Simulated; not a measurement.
The numbers below are computed, except where a source is named.
Cm III, configuration [Rn] 5f8. Code: a radial shooting solver on a logarithmic mesh with Libxc functionals. Model: scalar-relativistic Kohn-Sham, exchange-only PBE, spin-unpolarised, spherical densities, finite nucleus; Fermi nuclear charge, rms radius 5.8153 fm.

Local quantities along the radius. ELF = 1/(1 + alpha^2) is the electron localisation function; alpha = (tau - tau_W)/tau_unif compares the Pauli kinetic energy density with that of the uniform gas; -r V(r) is the screened charge that the Kohn-Sham potential presents (atomic units); s = |grad rho|/(2 (3 pi^2)^(1/3) rho^(4/3)) is the reduced gradient. tau is taken from the large components.

r (bohr)     ELF    alpha  -r V(r)       s
0.0009396  1.000  0.01977    95.40  0.9700
0.001094   1.000  0.02138    95.29  0.9041
0.001263   0.999  0.02324    95.17  0.8503
0.001471   0.999  0.02563    95.02  0.8018
0.001698   0.999  0.02845    94.85  0.7633
0.001961   0.999  0.03197    94.66  0.7316
0.002283   0.999  0.03671    94.43  0.7051
0.002637   0.998  0.04254    94.19  0.6863
0.003046   0.997  0.05017    93.90  0.6735
0.003545   0.996  0.06104    93.56  0.6664
0.004095   0.994  0.07520    93.18  0.6656
0.004729   0.991  0.09499    92.76  0.6705
0.005505   0.985   0.1252    92.25  0.6817
0.006358   0.973   0.1675    91.70  0.6975
0.007401   0.948   0.2350    91.05  0.7180
0.008548   0.900   0.3328    90.34  0.7379
0.009872   0.813   0.4797    89.55  0.7522
0.01149    0.668   0.7049    88.61  0.7496
0.01327    0.510   0.9802    87.61  0.7148
0.01533    0.388    1.255    86.49  0.6364
0.01784    0.336    1.406    85.17  0.5129
0.02061    0.363    1.324    83.78  0.3921
0.0238     0.458    1.088    82.26  0.3092
0.02771    0.593   0.8281    80.49  0.2815
0.032      0.697   0.6599    78.63  0.3025
0.03725    0.745   0.5853    76.47  0.3548
0.04302    0.725   0.6165    74.22  0.4155
0.04968    0.629   0.7674    71.78  0.4651
0.05784    0.468    1.065    69.00  0.4662
0.0668     0.360    1.332    66.15  0.3848
0.07714    0.374    1.294    63.15  0.2631
0.08981    0.511   0.9785    59.81  0.2004
0.1037     0.651   0.7317    56.48  0.2326
0.1207     0.703   0.6500    52.78  0.3231
0.1394     0.627   0.7711    49.16  0.4169
0.161      0.437    1.135    45.43  0.4468
0.1875     0.312    1.484    41.42  0.3194
0.2165     0.404    1.214    37.67  0.1723
0.2501     0.604   0.8102    33.96  0.1716
0.2911     0.712   0.6367    30.12  0.2780
0.3362     0.681   0.6844    26.66  0.4136
0.3883     0.519   0.9631    23.43  0.5321
0.452      0.323    1.447    20.26  0.5143
0.522      0.337    1.402    17.52  0.3450
0.6077     0.537   0.9276    14.90  0.2770
0.7018     0.639   0.7521    12.59  0.3473
0.8105     0.590   0.8331    10.48  0.4468
0.9436     0.471    1.061    8.551  0.5130
1.09       0.406    1.208    7.027  0.5143
1.258      0.437    1.136    5.798  0.5054
1.465      0.516   0.9693    4.781  0.5591
1.692      0.550   0.9038    4.037  0.6894
1.954      0.505   0.9901    3.473  0.9007
2.275      0.367    1.314    3.041   1.237
2.627      0.196    2.027    2.767   1.716
3.058      0.066    3.773    2.608   2.499
3.532      0.016    7.812    2.527   3.692
4.079      0.003    18.01    2.442   5.651
4.749      0.000    46.74    2.328   9.214
5.484      0.000    119.9    2.225   15.38

On this mesh the ELF has minima near r = 0.018, 0.067, 0.19, 0.45, 1.1 bohr, which separate the shells, and maxima near 0.037 (0.74), 0.12 (0.70), 0.29 (0.71), 0.70 (0.64), 1.7 (0.55).

Self-consistent cycle (total energy in hartree, residual of the potential): 1: -31173.94622, 2e+01; 2: -31191.24929, 1e+01; 3: -31193.09616, 1e+00; 4: -31192.35925, 1e+00; 5: -31192.61790, 4e-01; 6: -31192.67470, 1e-01; 7: -31192.67906, 3e-03; 8: -31192.67915, 9e-03; 9: -31192.67920, 8e-04; 10: -31192.67920, 5e-04; 11: -31192.67920, 4e-05; 12: -31192.67920, 4e-06; 13: -31192.67920, 5e-08; 14: -31192.67920, 2e-08; 15: -31192.67920, 2e-08.

Time and hardware: the run behind this took 0.23 s on one thread (processor not recorded).
